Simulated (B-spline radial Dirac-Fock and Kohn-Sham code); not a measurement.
# Core and valence levels of Bk¹⁸⁺

System: the Bk¹⁸⁺ ion, [Xe] 4f14 5d10 6s1; nuclear rms radius 5.8153 fm (A = 247).

Input file task.json (cfg lists n, l and occupation; rrms is the nuclear radius in fm):

```json
{"items": [{
  "Z": 97,
  "q": 18,
  "cfg": [[1, 0, 2], [2, 0, 2], [2, 1, 6], [3, 0, 2], [3, 1, 6], [3, 2, 10], [4, 0, 2], [4, 1, 6], [4, 2, 10], [4, 3, 14], [5, 0, 2], [5, 1, 6], [5, 2, 10], [6, 0, 1]],
  "A": 247,
  "rrms": 5.8153,
  "do": ["binding"]
}]}
```

Run with: `python xray_run.py task.json out`

Method: relaxed Dirac-Fock hole states (ΔSCF) with Breit and QED corrections and a finite nucleus. Computed with a B-spline atomic structure program. Electron correlation is not included. Energies are counted from the vacuum level. Subshells whose hole state is unreliable or did not converge are left out.

All terms are in eV, carry their sign (relaxation lowers the binding energy) and add up to the binding energy; ⟨r⟩ is the mean radius of the orbital in the initial state.

```
subshell  −ε (Koopmans)  relaxation    Breit  self-energy  vacuum polarisation  binding energy  ⟨r⟩ (bohr)
      1s       132927.4     -101.14  -578.39      -424.91               115.01        131937.9       0.013
      2s        25839.4      -57.02   -73.94       -72.11                19.00         25655.3       0.052
   2p1/2        24950.4      -63.19  -122.48        -8.30                 2.71         24759.1       0.042
   2p3/2        19949.2      -55.96   -62.56        -6.71                -0.55         19823.5       0.053
      3s         7000.3      -29.03   -15.03       -16.96                 4.49          6943.8       0.136
   3p1/2         6594.9      -30.67   -25.22        -2.40                 0.71          6537.3       0.127
   3p3/2         5415.3      -26.78   -12.06        -1.82                -0.17          5374.5       0.147
   3d3/2         4785.6      -30.64   -10.93         1.03                -0.20          4744.9       0.126
   3d5/2         4555.6      -29.39    -7.26         0.46                -0.18          4519.2       0.132
      4s         2156.0      -10.43    -3.64        -4.61                 1.23          2138.6       0.293
   4p1/2         1969.0      -10.48    -6.18        -0.56                 0.19          1951.9       0.291
   4p3/2         1648.3       -8.62    -2.56        -0.42                -0.06          1636.7       0.327
   4d3/2         1352.8       -9.00    -1.99         0.32                -0.06          1342.0       0.321
   4d5/2         1294.5       -8.47    -1.09         0.18                -0.06          1285.1       0.332
   4f5/2          904.4       -9.49    -0.20         0.29                -0.05           895.0       0.317
   4f7/2          888.7       -9.21     0.21         0.23                -0.05           879.9       0.322
   5p1/2          696.8       -1.93    -1.54        -0.12                 0.04           693.2       0.614
   5p3/2          612.2       -1.45    -0.59        -0.09                -0.02           610.1       0.680
   5d3/2          488.8       -1.29    -0.38         0.10                -0.02           487.2       0.727
   5d5/2          475.1       -1.16    -0.17         0.06                -0.02           473.8       0.748
      6s          361.5       -0.28    -0.32        -0.42                 0.11           360.6       1.106
```

For the deepest level, K (1s), the Breit terms make up -0.438 % of the binding energy, QED -0.235 % and orbital relaxation -0.077 %.

Going to the tabulated ground configuration of the next ion removes an electron from P1 (6s), computed at 360.6 eV. NIST lists 361 ± 3 eV as the ionisation energy of this species (theoretical), +0.41 eV from the computed value, within the stated uncertainty.
